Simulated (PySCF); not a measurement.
Al(F)(Me)2(SH2) (C2H8AlFS), SMILES S.[F][Al]([CH3])[CH3] (of its parts, which are bonded in the computed structure), neutral, multiplicity 1.

The structure is a stationary point at ωB97X-D3(BJ)/def2-SVP. The structure was generated by enumeration; whether it is a known compound was not checked.

Method: TDA-PBE/def2-SVPD (PySCF 2.14.0).

Vertical excitations. Isolated molecule, no solvent.

Problem. Give excitation energies, oscillator strengths and character. (An estimate is asked for; the answer gives what the named calculation found.)

Solution. 
| state | energy (eV) | λ (nm) | f | main pairs |
|---|---|---|---|---|
| S1 | 4.78 | 259 | 0.013 | HOMO→LUMO 100 % |
| S2 | 4.88 | 254 | 0.011 | HOMO→LUMO+1 100 % |
| S3 | 5.74 | 216 | 0.003 | HOMO−1→LUMO 99 % |
| S4 | 5.89 | 211 | 0.037 | HOMO−1→LUMO+1 99 % |
| S5 | 6.11 | 203 | 0.046 | HOMO→LUMO+2 97 % |
| S6 | 6.51 | 190 | 0.049 | HOMO→LUMO+3 97 % |
| S7 | 6.65 | 186 | 0.002 | HOMO→LUMO+4 99 % |
| S8 | 6.80 | 182 | 0.004 | HOMO−2→LUMO 98 % |
| S9 | 6.89 | 180 | 0.001 | HOMO→LUMO+5 99 % |
| S10 | 6.90 | 180 | 0.014 | HOMO−2→LUMO+1 95 % |
| T1 | 4.72 | 263 | 0 | HOMO→LUMO 100 % |
| T2 | 4.83 | 256 | 0 | HOMO→LUMO+1 100 % |
| T3 | 5.53 | 224 | 0 | HOMO−1→LUMO 99 % |
| T4 | 5.67 | 218 | 0 | HOMO−1→LUMO+1 99 % |
Triplets are in the Tamm–Dancoff approximation.
